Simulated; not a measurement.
Values are calculated unless marked as measured or tabulated.
Correlation energies from several functionals, in hartree. Species: Lr3+ [Rn] 5f14; Ac+ [Rn] 7s2; K [Ar] 4s1. Code: a radial shooting solver on a logarithmic mesh with Libxc functionals. Model: non-relativistic Kohn-Sham, exchange-only PBE, spin-polarised, spherical densities, point nucleus. Every spin shell is full or empty, so the densities are truly spherical. Functionals are evaluated on that one density, not self-consistently.

| functional | Lr3+ | Ac+ | K |
|---|---|---|---|
| PW92 | -10.978 | -9.2502 | -1.4876 |
| VWN5 | -11.021 | -9.2864 | -1.4945 |
| PZ | -10.992 | -9.2618 | -1.4851 |
| PBEsol | -7.3596 | -6.1096 | -0.84768 |
| AM05 | -10.406 | -8.7277 | -1.3523 |
| OP (B88) | -5.5623 | -4.6887 | -0.75194 |
| TPSS | -6.6139 | -5.4588 | -0.73217 |
| r2SCAN | -6.6775 | -5.5288 | -0.72855 |
| B95 | -8.2967 | -6.8181 | -0.85339 |

Run times: 3 timed runs behind this took 0.1 to 0.23 s of wall time each, on one thread (processor not recorded).
